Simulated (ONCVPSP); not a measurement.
**Lu: ONCV pseudisation with PBEsol, scalar-relativistic reference atom.**

The input file (ONCVPSP 4.0.1):

```
# ATOM AND REFERENCE CONFIGURATION
# atsym  z   nc   nv     iexc    psfile
  Lu 71.00    9    5  -116133      upf
#
#   n    l    f
    1    0    2.00
    2    0    2.00
    2    1    6.00
    3    0    2.00
    3    1    6.00
    3    2   10.00
    4    0    2.00
    4    1    6.00
    4    2   10.00
    4    3   14.00
    5    0    2.00
    5    1    6.00
    5    2    1.00
    6    0    2.00
#
# PSEUDOPOTENTIAL AND OPTIMIZATION
# lmax
    3
#
#   l,   rc,      ep,       ncon, nbas, qcut
    0    1.75    0.00    3    7    6.20
    1    1.45    0.00    5   10    6.20
    2    1.95    0.00    3    5    4.90
    3    0.55    0.00    4    7   21.00
#
# LOCAL POTENTIAL
# lloc, lpopt,  rc(5),   dvloc0
    3    5    0.55    0.00
#
# VANDERBILT-KLEINMAN-BYLANDER PROJECTORs
# l, nproj, debl
    0    2    1.60
    1    2    2.90
    2    2    2.70
    3    0    1.70
#
# MODEL CORE CHARGE
# icmod, fcfact, rcfact
    3    5.50    1.55
#
# LOG DERIVATIVE ANALYSIS
# epsh1, epsh2, depsh
   -4.00    5.00    0.02
#
# OUTPUT GRID
# rlmax, drl
    6.00    0.01
#
# TEST CONFIGURATIONS
# ncnf
    4
# nvcnf
#   n    l    f
    5
    4    3   14.00
    5    0    2.00
    5    1    6.00
    5    2    1.00
    6    0    1.00
#
    5
    4    3   14.00
    5    0    2.00
    5    1    6.00
    5    2    1.00
    6    0    0.00
#
    5
    4    3   14.00
    5    0    2.00
    5    1    6.00
    5    2    0.00
    6    0    0.00
#
    5
    4    3   14.00
    5    0    2.00
    5    1    6.00
    5    2    0.00
    6    0    2.00
#
```

Command:

```bash
oncvpsp.x < Lu.dat > Lu.out
```

Output (shortened: citation, most of the input echo, consistency checks and plot data are left out):

```
ONCVPSP  (Optimized Norm-Conservinng Vanderbilt PSeudopotential)
scalar-relativistic version 4.0.1

test_data: must have ncon+3 <= nbas <= ncon+5, l=   2
 for nproj=2
ERROR: test_data found   1 ERROR; stopping
```

The run stopped because the input breaks a rule of the program on the basis size: nbas must lie between ncon + 3 and ncon + 5.

The run took about 0.01 s on one core of a shared server CPU.
